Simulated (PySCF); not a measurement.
Cartesian coordinates in Å; atom numbers follow the order of the lines, from 1:
```xyz
17

W    -0.4365   -0.0191   -0.4332
As   -0.4430   -0.1039    2.1758
H     0.7573    0.3060    3.0117
H    -0.6987   -1.4152    2.8890
H    -1.4612    0.7183    2.9372
C    -0.4577    0.0369   -2.4325
O    -0.4683    0.0657   -3.5840
As    2.1666    0.1759   -0.4702
H     2.8588    1.4129    0.0676
H     2.9016    0.1236   -1.7928
H     3.0425   -0.8292    0.2534
C    -2.4318   -0.1572   -0.4285
O    -3.5812   -0.2362   -0.4335
C    -0.5833    2.0277   -0.3596
O    -0.6720    3.1721   -0.3233
C    -0.2951   -2.0667   -0.4918
O    -0.2266   -3.2125   -0.5251
```

Geometry: PBE0-D3(BJ)/def2-SVP; GIAO shifts from PySCF 2.14.0 with density-fitted response routines, gas phase, scalar relativity only through the core potential, averaged over equivalent atoms.

At PBE0/pcSseg-1 (def2-TZVP on W) (288 basis functions):
```
              atoms  δ (ppm)
            As2/As8    250.2
H3/H4/H5/H9/H10/H11     4.02
             C6/C12    221.3
            C14/C16    216.4
             O7/O13    412.8
            O15/O17    408.8
```

Referencing at the same level of theory: 75As (σ = 1910.42 ppm) against AsH3; 1H (σ = 31.27 ppm), 13C (σ = 184.41 ppm) vs TMS; H2O for 17O (σ = 334.56 ppm).

Q: Predict the values at wB97X-D/pcSseg-1 (def2-TZVP on W) on the same geometry.

A: 
```tsv
atoms	δ at wB97X-D/pcSseg-1 (def2-TZVP on W)	change
As2/As8	246.6	-3.6
H3/H4/H5/H9/H10/H11	3.87	-0.15
C6/C12	223.9	+2.6
C14/C16	218.5	+2.1
O7/O13	414.3	+1.5
O15/O17	409.4	+0.6
```

References, each an isolated molecule treated in the same way: 75As (σ = 1895.54 ppm) vs AsH3; 1H (σ = 31.38 ppm), 13C (σ = 184.54 ppm) vs TMS; 17O (σ = 333.19 ppm) against H2O.

The largest change is at As2/As8 (arsenic bonded to W, 3 H). Cost: 288 basis functions.

W is described by an effective core potential, so it has no shielding of its own here; spin–orbit effects on the atoms bonded to it, which can be large, are absent, and the values of these neighbours are rough. Relativistic effects, spin–orbit coupling among them, are left out; they matter for As and for the light atoms bonded to it. Unscaled 17O shifts of doubly bonded oxygen tend to come out too high, by tens of ppm or more. Experimental scales use liquid or dissolved standards, which lie at an offset from isolated H2O (liquid H2O: subtract about 36 ppm).

Wall times with 17 atoms in the input: wB97X-D/pcSseg-1 W:def2-TZVP NMR shielding, 78 s; PBE0/pcSseg-1 W:def2-TZVP NMR shielding, 80 s. They ran on 2 threads of Intel Xeon Platinum 8488C. The times give a sense of scale, and aren't a controlled comparison. The hosts were shared with other jobs.
